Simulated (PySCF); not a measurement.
C2HCl2, charge +1, multiplicity 1. Atoms are numbered in the order given.

```xyz
5

Cl    -0.1872    -2.0600     0.0000
C      0.3092    -0.5809     0.0000
C      0.7354     0.6464     0.0000
Cl    -0.2893     1.9900     0.0000
H      1.8325     0.7958     0.0000
```
Charge +1, spin multiplicity 1.

Coordinates come from a PBE0-D3(BJ)/def2-SVP optimisation. The multiplicity is an assumed one; other spin states were not compared. The isomer is the one that the SMILES or the coordinates give; other isomers of the formula were not compared.

These are TDDFT-PBE/def2-SVPD in PySCF 2.14.0 values and carry that method's errors.

Vertical excitations.  State labels are in the subgroup Cs.

| state | symmetry | energy (eV) | λ (nm) | f | main pairs |
|---|---|---|---|---|---|
| S1 | A" | 1.43 | 867 | 0.000 | HOMO→LUMO 100 % |
| S2 | A' | 2.30 | 538 | 0.004 | HOMO−1→LUMO 100 % |
| S3 | A" | 3.85 | 322 | 0.000 | HOMO−2→LUMO 100 % |
| S4 | A' | 5.66 | 219 | 0.030 | HOMO→LUMO+1 66 %, HOMO−3→LUMO 26 % |
| S5 | A" | 5.76 | 215 | 0.000 | HOMO−1→LUMO+1 99 % |
| S6 | A" | 6.15 | 201 | 0.000 | HOMO→LUMO+2 53 %, HOMO−4→LUMO 46 % |
| S7 | A" | 6.16 | 201 | 0.000 | HOMO−4→LUMO 54 %, HOMO→LUMO+2 45 % |
| S8 | A' | 6.75 | 184 | 0.057 | HOMO−1→LUMO+2 82 % |
| S9 | A' | 7.08 | 175 | 0.407 | HOMO−3→LUMO 46 %, HOMO−2→LUMO+1 21 %, HOMO−1→LUMO+2 16 %, HOMO→LUMO+1 14 % |
| S10 | A" | 7.57 | 164 | 0.000 | HOMO→LUMO+3 97 % |
| T1 | A" | 0.96 | 1292 | 0 | HOMO→LUMO 100 % |
| T2 | A' | 1.99 | 622 | 0 | HOMO−1→LUMO 100 % |
| T3 | A" | 3.62 | 342 | 0 | HOMO−2→LUMO 100 % |
| T4 | A' | 4.18 | 297 | 0 | HOMO→LUMO+1 97 % |
Triplets are in the Tamm–Dancoff approximation, which puts them higher than full response would, so one can lie above its singlet here.
